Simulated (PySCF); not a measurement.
Isomers of C4H4FNSe.

All values: PBE0/def2-SVPD (PySCF) at PBE0-D3(BJ)/def2-SVP geometries, gas phase, one conformer each. Core orbitals are frozen in the response; Δα² is half the sum of the squared differences of the principal polarisabilities. The calculation is non-relativistic, for selenium too.

Question: Rank by polarisability anisotropy Δα, lowest first.
A. `Cc1nc[se]c1F`
B. `Cc1[se]ncc1F`
C. `[N:1]#[C:2][C@:3]1([F:4])[CH2:5][CH2:6][Se:7]1` with C2–C3–C5–C6 -97°, C3–C5–C6–Se7 -17°, C5–C6–Se7–C3 14°, C2–C3–Se7–C6 103°
D. `[CH3:1][Se:2]/[C:3]([F:4])=[CH:5]/[C:6]#[N:7]` with C1–Se2–C3–F4 -29°

Answer: C (2.94 Å³), B (5.62 Å³), A (6.19 Å³), D (10.80 Å³).

Question: Rank by HOMO–LUMO gap, lowest first.
A. `[F:1][CH2:2][c:3]1[cH:4][n:5][se:6][cH:7]1` with F1–C2–C3–C4 -82°
B. `[CH3:1][Se:2]/[C:3]([F:4])=[CH:5]/[C:6]#[N:7]` with C1–Se2–C3–F4 -29°
C. `Cc1[se]ncc1F`

Answer: B (5.36 eV), C (5.82 eV), A (5.96 eV).

All values together:

| SMILES | μ (D) | HOMO (eV) | LUMO (eV) | α (Å³) | Δα (Å³) |
| --- | --- | --- | --- | --- | --- |
| Cc1[se]ncc1F | 2.23 | -7.12 | -1.31 | 11.44 | 5.62 |
| FCc1c[se]cn1 | 1.37 | -7.17 | -1.16 | 11.50 | 6.04 |
| FCc1cn[se]c1 | 2.48 | -7.44 | -1.49 | 11.50 | 6.25 |
| Cc1nc[se]c1F | 0.71 | -6.97 | -1.04 | 11.58 | 6.19 |
| N#C[C@]1(F)CC[Se]1 | 4.16 | -7.17 | -1.72 | 11.34 | 2.94 |
| C[Se]/C(F)=C/C#N | 5.62 | -7.03 | -1.67 | 13.03 | 10.80 |

Conformers: `[F:1][CH2:2][c:3]1[cH:4][se:5][cH:6][n:7]1` with F1–C2–C3–C4 2°; `[F:1][CH2:2][c:3]1[cH:4][n:5][se:6][cH:7]1` with F1–C2–C3–C4 -82°; `[N:1]#[C:2][C@:3]1([F:4])[CH2:5][CH2:6][Se:7]1` with C2–C3–C5–C6 -97°, C3–C5–C6–Se7 -17°, C5–C6–Se7–C3 14°, C2–C3–Se7–C6 103°; `[CH3:1][Se:2]/[C:3]([F:4])=[CH:5]/[C:6]#[N:7]` with C1–Se2–C3–F4 -29°.

Run times: 6 timed runs behind this (TDDFT PBE0/def2-SVPD; inputs of 11 atoms) took 35 to 89 s of wall time each (median 46 s), on one thread (processor not recorded).
